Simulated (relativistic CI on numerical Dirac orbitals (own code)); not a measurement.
# Hs58+: sensitivity of the levels to the model

Base calculation: Dirac-Coulomb-Breit CI, separate exchange-only KLI orbitals for each configuration, QED by a radiative potential, unscaled Slater integrals.

Configurations in the expansion (outside the closed core [Ar] 3d10): 4s2.4p6.4d10.4f4, 4s2.4p6.4d9.4f5, 4s2.4p6.4d10.4f3.5s, 4s2.4p5.4d10.4f5, 4s2.4p6.4d10.4f3.5p, 4s2.4p6.4d10.4f2.5s2, 4s.4p6.4d10.4f5, 4s2.4p6.4d9.4f4.5s, 4s2.4p6.4d10.4f2.5s.5p, 4s2.4p6.4d10.4f3.5d, 4s2.4p6.4d9.4f3.5s2, 4s2.4p6.4d10.4f2.5s.5d, 4s2.4p6.4d10.4f2.5p2, 4s2.4p6.4d10.4f3.5f, 4s2.4p6.4d10.4f3.5g, 4p6.4d10.4f6, 4s2.4p6.4d10.4f2.5p.5d, 4s2.4p6.4d10.4f3.6s, 4s2.4p5.4d10.4f3.5s2, 4s2.4p6.4d10.4f3.6d. Levels of other configurations are missing.

Variants: (1) only the first 3 configurations; (2) one mean potential for all configurations. Shifts of the energy above 4s2.4p6.4d10.4f4 3H_4, in cm⁻¹, for the lowest level and the first level of each name with at least 55 % of one term (blank where a level changes its place among those of its configuration and J or its character, or is not in the variant):

| Level | Base | Δ(1) | Δ(2) |
| --- | --- | --- | --- |
| 4s2.4p6.4d10.4f4 3H_4 | 0 | 0 | 0 |
| 4s2.4p6.4d10.4f4 3P_0 | 190493 | +3008 | +9 |
| 4s2.4p6.4d10.4f4 5I_5 | 249579 | -536 | -227 |
| 4s2.4p6.4d10.4f4 5F_1 | 298424 | +535 | -218 |
| 4s2.4p6.4d10.4f4 5D_1 | 428853 | +2870 | -216 |
| 4s2.4p6.4d10.4f4 5I_6 | 530744 | -636 | -449 |
| 4s2.4p6.4d10.4f4 5F_2 | 592181 | +503 | -445 |
| 4s2.4p6.4d10.4f4 3P_1 | 607697 | +1201 | -447 |
| 4s2.4p6.4d10.4f4 3M_9 | 609869 | -765 | -459 |
| 4s2.4p6.4d10.4f4 3L_8 | 615798 | -431 | -461 |
| 4s2.4p6.4d10.4f4 1N_10 | 664243 | -108 | -465 |
| 4s2.4p6.4d10.4f4 5D_0 | 729687 | +4176 | -442 |
| 4s2.4p6.4d10.4f4 3K_7 | 730356 | +2980 | -451 |

At this charge energies of transitions that change n are usually good to better than 1 %, and those within a shell (Δn = 0) to a few per cent.

Ionisation energy from the two ground configurations alone: base 3579.03 eV.

LS names give the leading component of a level, which can be under half, so a name can repeat, a term be missing and a line seem to break the LS rules.

Cost: 3 timed runs behind this took 3.1 to 14 s of wall time each, on one thread (processor not recorded).
